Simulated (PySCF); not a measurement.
Isomers of C7H15B. The calculation used PBE0-D3(BJ)/def2-SVP geometry optimisation, gas phase in PySCF. Energies are electronic, without zero-point or thermal terms, for one conformer each. No frequencies were run at this level. Point groups hold within 0.08 Å.

Problem. Order them by energy at this level, lowest first, and give relative energies in kcal/mol.
A. `[CH3:1][C:2]([CH3:3])([CH3:4])[BH:5][CH:6]1[CH2:7][CH2:8]1` with C2–B5–C6–C7 141°
B. `[CH3:1][CH2:2][C@@H:3]1[CH2:4][BH:5][CH2:6][CH2:7][CH2:8]1` with C1–C2–C3–C4 -169°, C2–C3–C4–B5 -165°, C3–C4–B5–C6 20°, C4–B5–C6–C7 -20°, B5–C6–C7–C8 38°
C. `[CH3:1][C@@H:2]1[BH:3][CH2:4][CH2:5][CH2:6][C@@H:7]1[CH3:8]` with C1–C2–B3–C4 -99°, C2–B3–C4–C5 -24°, B3–C4–C5–C6 38°, C4–C5–C6–C7 -58°
D. `[CH3:1][CH2:2][C@@H:3]1[CH2:4][BH:5][CH2:6][C@H:7]1[CH3:8]` with C1–C2–C3–C4 -62°, C2–C3–C4–B5 -155°, C3–C4–B5–C6 11°, C4–B5–C6–C7 12°, B5–C6–C7–C8 -156°
E. `[BH2:1][C:2]([CH3:3])([CH3:4])[CH2:5][CH2:6][CH:7]=[CH2:8]` with H–B1–C2–C3 86° and -87°, B1–C2–C5–C6 66°, C2–C5–C6–C7 -175°, C5–C6–C7–C8 -119°
F. `[CH3:1][CH2:2][C@H:3]1[BH:4][CH2:5][CH2:6][CH2:7][CH2:8]1` with C1–C2–C3–B4 165°, C2–C3–B4–C5 156°, C3–B4–C5–C6 -21°, B4–C5–C6–C7 39°, C5–C6–C7–C8 -60°
G. `[CH2:1]=[CH:2][CH2:3][B:4]([CH3:5])[CH2:6][CH2:7][CH3:8]` with C1–C2–C3–B4 -107°, C2–C3–B4–C5 -174°, C3–B4–C6–C7 177°, B4–C6–C7–C8 179°
H. `[CH3:1][CH2:2][B:3]1[CH2:4][CH2:5][CH2:6][CH2:7][CH2:8]1` with C1–C2–B3–C4 -157°, C2–B3–C4–C5 -159°, B3–C4–C5–C6 -41°, C4–C5–C6–C7 60°, C5–C6–C7–C8 -59°

Solution. H (0.0), B (9.2), F (11.4), D (11.5), C (11.7), G (23.7), A (34.6), E (50.1).

As drawn, the highest has a C=C bond outside aromatic rings, which the lowest lacks. Neighbours under 2.5 kcal/mol apart (CC[C@@H]1CBCCC1 and CC[C@H]1BCCCC1; CC[C@H]1BCCCC1 and CC[C@@H]1CBC[C@H]1C; CC[C@@H]1CBC[C@H]1C and C[C@@H]1BCCC[C@@H]1C) can change places with a better method, another conformer or zero-point energy.

```json
{"SMILES": "CCB1CCCCC1", "E (Eh)": "-300.07783", "E rel (kcal/mol)": "0.0", "dipole (D)": "0.11", "point group": "C1", "A, B, C (MHz)": "3683, 1243, 987.0"}
{"SMILES": "CC[C@@H]1CBCCC1", "E (Eh)": "-300.06322", "E rel (kcal/mol)": "9.2", "dipole (D)": "0.49", "point group": "C1", "A, B, C (MHz)": "3856, 1300, 1037"}
{"SMILES": "CC[C@H]1BCCCC1", "E (Eh)": "-300.05973", "E rel (kcal/mol)": "11.4", "dipole (D)": "0.48", "point group": "C1", "A, B, C (MHz)": "3923, 1258, 1020"}
{"SMILES": "CC[C@@H]1CBC[C@H]1C", "E (Eh)": "-300.05945", "E rel (kcal/mol)": "11.5", "dipole (D)": "0.46", "point group": "C1", "A, B, C (MHz)": "2826, 1603, 1097"}
{"SMILES": "C[C@@H]1BCCC[C@@H]1C", "E (Eh)": "-300.05918", "E rel (kcal/mol)": "11.7", "dipole (D)": "0.43", "point group": "C1", "A, B, C (MHz)": "2677, 1897, 1309"}
{"SMILES": "C=CCB(C)CCC", "E (Eh)": "-300.03999", "E rel (kcal/mol)": "23.7", "dipole (D)": "0.63", "point group": "C1", "A, B, C (MHz)": "2475, 1049, 775.5"}
{"SMILES": "CC(C)(C)BC1CC1", "E (Eh)": "-300.02263", "E rel (kcal/mol)": "34.6", "dipole (D)": "0.77", "point group": "near Cs", "A, B, C (MHz)": "3583, 1051, 1034"}
{"SMILES": "BC(C)(C)CCC=C", "E (Eh)": "-299.99806", "E rel (kcal/mol)": "50.1", "dipole (D)": "0.72", "point group": "C1", "A, B, C (MHz)": "4063, 937.8, 912.5"}
```

Problem. How do the relative energies change in single points at PBE0/pcSseg-1 (no added dispersion term) on the same geometries?

Solution. 
```tsv
SMILES	PBE0-D3(BJ)/def2-SVP (kcal/mol)	PBE0/pcSseg-1 (kcal/mol)	shift
CCB1CCCCC1	0.0	0.0	0.0
CC[C@@H]1CBCCC1	9.2	9.3	+0.1
CC[C@H]1BCCCC1	11.4	11.3	-0.1
CC[C@@H]1CBC[C@H]1C	11.5	11.3	-0.2
C[C@@H]1BCCC[C@@H]1C	11.7	12.2	+0.5
C=CCB(C)CCC	23.7	20.6	-3.1
CC(C)(C)BC1CC1	34.6	32.5	-2.1
BC(C)(C)CCC=C	50.1	47.1	-3.0
```

Each column counts from its own lowest isomer. The order is unchanged; the largest shift is 3.1 kcal/mol.

Problem. As an exercise, what shares would exp(−E/RT) give at 2000 K from these electronic energies alone (no entropy, no degeneracies)?

Solution. RT = 3.974 kcal/mol: CCB1CCCCC1 78.9 %, CC[C@@H]1CBCCC1 7.9 %, CC[C@H]1BCCCC1 4.5 %, CC[C@@H]1CBC[C@H]1C 4.3 %, C[C@@H]1BCCC[C@@H]1C 4.2 %, C=CCB(C)CCC 0.2 %, CC(C)(C)BC1CC1 under 0.1 %, BC(C)(C)CCC=C under 0.1 %.

Wall-clock times with 23 atoms in the input: PBE0/pcSseg-1 NMR shielding (8 runs), 38 s to 2.5 min each; PBE0-D3(BJ)/def2-SVP geometry optimisation (8 runs), 1.7 to 5.1 min each. They ran on one thread of various Arm Neoverse and Intel Xeon processors. The times give a sense of scale, and aren't a controlled comparison. The hosts were shared with other jobs, which can slow a run.
